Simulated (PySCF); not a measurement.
**Structure elucidation problem**

The spectra below were simulated for a compound C3H11N3OSi2.

$^{1}$H NMR (400 MHz, computed): δ 8.32 (s, 1H), 5.41 (s, 2H), 5.34 (br, 1H), 5.28 (br, 1H), 4.88 (s, 3H), 2.78 (s, 3H).

$^{13}$C{$^{1}$H} NMR (computed): δ 163.8 (CH), 160.5 (C), 32.2 (CH3).

Theoretical values (PySCF): shielding tensors at PBE0/pcSseg-1 (GIAO), geometry from GFN2-xTB. Relativity neglected, no solvent, one computed conformer, averaged over atoms made equivalent by symmetry, fast rotation or ring inversion.

δ = σ(ref) − σ, references computed at the same level: $^{1}$H (σref 31.72), $^{13}$C (σref 186.93) vs TMS.

Question: What is the structure?

Answer: 
Rings plus π bonds: 2 (no ring in the answer). 3 carbon signals for 3 carbons: no two carbons are equivalent. Carbon types of the structure: 1 × C, 1 × CH, 1 × CH3, leaving 7 H on heteroatoms. δC 163.8: C=N carbon. δC 160.5: amide carbonyl carbon; lone-pair donation from the attached heteroatom keeps it upfield of a ketone carbonyl. δC 32.2: methyl carbon bonded to N; the inductive effect lowers its shielding. δH 5.41: hydrogen on a silicon bonded to 2 N. δH 5.34, 5.28: hydrogen on an amide-type nitrogen; exchangeable; this is the value without hydrogen bonding to other molecules. δH 4.88: hydrogen on a silicon bonded to N. δH 2.78: hydrogen on a methyl carbon bonded to N; its carbon carries N, an electronegative neighbour.

The compound is `NC(/C=N\[SiH2]N(C)[SiH3])=O`.

The shifts were computed for this structure.

OH/NH shifts are gas-phase values; hydrogen bonding in solution moves them, usually downfield. Rotation about the amide-type C–N bond is slow at room temperature, so the two groups on nitrogen are listed apart. Shifts are as computed. Against solution values, carbons near 30 ppm lie about +3 ppm off and those near 130 ppm about +5 ppm. Of 1309 compounds with measured shifts, 239 miss one by over three times the rms of a fit or turn the order of signals round; such compounds aren't used in these exercises. The C=O carbon of an acid or of an amide with N–H lies up to 10 ppm further downfield in solution, through hydrogen bonding that the calculation lacks. No couplings were computed; multiplicities are counted from neighbouring protons, with m where these are inequivalent, close in shift, in a saturated or five-membered ring or joined by F or P, and br s for small geminal =CH2 splittings.

The PBE0/pcSseg-1 NMR shielding run behind this (20 atoms in its input) took 1.9 min on one thread of Arm Neoverse N1, with a peak memory of 1 GiB. The host was shared, so the time is rough.
